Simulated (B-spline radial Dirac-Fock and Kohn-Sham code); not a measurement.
# X-ray form factors of berkelium in several charge states

Model: configuration-average Dirac-Fock orbitals. Program: a radial finite-basis atomic code.

Configurations: Bk²⁷⁺ [Xe] 4f14 5d2; Bk²⁹⁺ [Xe] 4f14; Bk³²⁺ [Kr] 4d10 4f14 5s2 5p3; Bk³⁴⁺ [Kr] 4d10 4f14 5s2 5p1; Bk³⁶⁺ [Kr] 4d10 4f14 5s1. The first column is f₀ of Bk²⁷⁺, the others are differences from it.

```
s (Å⁻¹)   Bk²⁷⁺  Δ Bk²⁹⁺  Δ Bk³²⁺  Δ Bk³⁴⁺  Δ Bk³⁶⁺
      0  70.000   -2.000   -5.000   -7.000   -9.000
    0.1  69.377   -1.917   -4.815   -6.751   -8.693
    0.2  67.574   -1.683   -4.292   -6.045   -7.822
    0.3  64.771   -1.342   -3.519   -4.997   -6.524
    0.4  61.227   -0.955   -2.620   -3.769   -4.989
    0.5  57.236   -0.581   -1.721   -2.528   -3.423
    0.7  48.969   -0.040   -0.317   -0.543   -0.857
    0.9  41.491   +0.148   +0.312   +0.403   +0.450
    1.1  35.324   +0.102   +0.331   +0.487   +0.650
    1.4  28.232   -0.043   -0.010   +0.024   +0.098
```

Values without a named source are computed, but for edge energies of neutral atoms, which are taken from tables.
